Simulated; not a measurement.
Input (r2SCAN0/def2-TZVPD):

Input:
```yaml
crystal:
  periodic: [false, false, false]
  atoms:
    - {symbol: In, position_ang: [-0.13683617, -0.18693350, -0.23208144]}
    - {symbol: O, position_ang: [0.64354274, 0.98234673, 1.27948728]}
    - {symbol: H, position_ang: [1.55663064, 1.30096774, 1.13609229]}
basis:
  gaussian:
    orbitals: def2-TZVPD
hamiltonian:
  xc: {name: r2SCAN0}
total_charge: 1
magnetization: {spin_polarized: true, initial_magnetization: 1}
output: {forces: true}
```

Output:

```
Functional definition: r2SCAN0
integrals: 0.03 GiB planned
748 factors; their error is unknown
mean field: 0.41 GiB planned
mean field evaluation 1: about -7205.1857 eV, gradient 8.2e1 eV
mean field evaluation 2: about -6986.8536 eV, gradient 1.5e2 eV
mean field evaluation 4: about -7228.2520 eV, gradient 1.6e1 eV
mean field evaluation 8: about -7229.6673 eV, gradient 3.5e-1 eV
mean field evaluation 16: about -7229.7227 eV, gradient 8.2e-4 eV
mean field -7229.72266500 eV, -265.6874074566 hartree, gradient 4.9e-5 eV, S^2 0.777642; 1 other end points of the search recorded, 0 dependent functions left out
the calculation of the forces begins
reference -7229.72267613 eV, -265.6874078659 hartree; 15, 14 occupied and 90, 91 virtual orbitals, 748 factors
Total energy: -7229.72267613 eV, -265.6874078659 hartree
Atom 0 at    -0.136836    -0.186934    -0.232081 Å, force     0.204176     0.272437     0.334469 eV/Å
Atom 1 at     0.643543     0.982347     1.279487 Å, force     0.160318    -0.116623    -0.339562 eV/Å
Atom 2 at     1.556631     1.300968     1.136092 Å, force    -0.364494    -0.155814     0.005093 eV/Å
Dipole moment:     0.117218    -0.103618    -0.281701 e Å
```
